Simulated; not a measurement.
The gradient vanishes at this geometry of WH6 (point group D3h).

```xyz
7

W      0.0000     0.0000     0.0000
H      1.3659     0.0000     1.0643
H     -0.6829     1.1829     1.0643
H     -0.6829    -1.1829     1.0643
H      1.3659     0.0000    -1.0643
H     -0.6829     1.1829    -1.0643
H     -0.6829    -1.1829    -1.0643
```
Charge 0, spin multiplicity 1.

**Question.** Is this stationary point a minimum or a saddle point for CCSD(T)/def2-TZVP with def2 ECPs, restricted, no frozen orbitals? Give the evidence from the Hessian.

**Answer.** Saddle of order 3, 1173i, 398i, 398i cm⁻¹. Harmonic wavenumbers (cm⁻¹): 1173i, 398i, 398i, 478, 478, 846, 846, 928, 990, 1958, 1965, 1965, 1965, 1965, 2036. The 1173i mode moves all six hydrogens equally: they shift the same way along the threefold axis while one H₃ triangle contracts and the other widens. Stepping along it and relaxing lowers the energy by 30.0 kcal/mol: the bonds are kept, in a shape that is six-coordinate with largest angles of 120° and 120° (that point against this one: H–W 1.67/1.71 against 1.73 Å; sorted bond angles differing by up to 27°), and the point group is then C3v (minimum). Frozen orbitals beyond the core potentials: 0. Spin–orbit coupling is left out, which matters for heavy atoms.
